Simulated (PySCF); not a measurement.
Which orbitals make which state

Species: C3H7ClGeO2.
Geometry (PBE0-D3(BJ)/def2-SVP, Å), atoms numbered from 1 in this order:
```
atom  x, y, z in Å
Cl1    3.7221   -0.9084   -0.1061
C2     2.2951    0.1424   -0.2910
Ge3    0.6370   -0.8096    0.1235
O4    -0.3578   -0.0145    1.3841
C5    -1.4063    0.6849    0.7454
C6    -1.7557   -0.0402   -0.5570
O7    -0.5558   -0.4668   -1.1693
H8     2.4024    1.0046    0.3820
H9     2.2516    0.5083   -1.3267
H10    0.8510   -2.2910    0.4523
H11   -1.0953    1.7255    0.5249
H12   -2.2757    0.7300    1.4214
H13   -2.2982    0.6251   -1.2483
H14   -2.4074   -0.9097   -0.3415
```

Theory: PySCF, TDDFT B3LYP/def2-SVPD, vertical, gas phase, core orbitals frozen in the response. Relativistic effects, spin–orbit coupling among them, are left out although an element past zinc is present.

Orbital energies (eV): HOMO-3 -8.61, HOMO-2 -8.47, HOMO-1 -7.76, HOMO -7.67, LUMO -0.35, LUMO+1 -0.23, LUMO+2 0.22.

Problem. Among the lowest singlets, which states do these configurations lead, and at what energies: HOMO-1→LUMO, HOMO-2→LUMO+1, HOMO-3→LUMO, HOMO→LUMO+2?

Solution. 

```csv
state,leading configuration,weight,Δε (eV),E (eV),E − Δε (eV),f,other configurations
S1,HOMO-1→LUMO,0.66,7.41,6.36,-1.05,0.022,H→L+1 (29%)
S5,HOMO-3→LUMO,0.87,8.26,7.05,-1.22,0.0042,–
S6,HOMO→LUMO+2,0.77,7.89,7.06,-0.83,0.0018,H→L+3 (16%)
S10,HOMO-2→LUMO+1,0.85,8.24,7.28,-0.96,0.013,–
```

E − Δε runs from -1.22 to -0.83 eV.  Δε is the difference of the two orbital energies.

H and L stand for HOMO and LUMO. The other states: S2 6.40 eV, f 0.0057, H→L (59%), H-1→L+1 (36%); S3 6.41 eV, f 0.0008, H→L+1 (58%), H-1→L+1 (18%), H-1→L (16%); S4 6.53 eV, f 0.016, H-1→L+1 (43%), H→L (31%), H-1→L (11%); S7 7.09 eV, f 0.0048, H-1→L+2 (42%), H-2→L (41%); S8 7.12 eV, f 0.019, H-1→L+2 (50%), H-2→L (40%); S9 7.24 eV, f 0.0085, H→L+3 (75%), H→L+2 (10%), H-2→L+1 (9%).

Triplets, Tamm–Dancoff:

```
state  E (eV)  λ (nm)  main configurations (H = HOMO, L = LUMO)
   T1    5.86   211.5                   H-1→L (77%), H-2→L (8%)
   T2    6.12   202.6     H-1→L+1 (53%), H→L (21%), H→L+1 (12%)
   T3    6.17   201.0                               H→L+1 (75%)
   T4    6.32   196.1     H→L (40%), H-3→L (27%), H-1→L+1 (27%)
```

Summed over the main configurations (up to three a state, each over 8%) of all 10 singlets, the electron leaves HOMO with weight 3.55, HOMO-1 with weight 2.81, HOMO-2 with weight 1.75 and HOMO-3 with weight 0.87.

The vertical ionisation energy (ΔSCF) is 9.71 eV, 2.43 eV above S10.

Time: 2.0 min wall (grids of density and orbitals included); peak memory 0.92 GiB. Hardware: one thread of an AMD EPYC 9R45, shared host with 96 logical CPUs at a one-minute load of 25.

One conformer stands for the species.
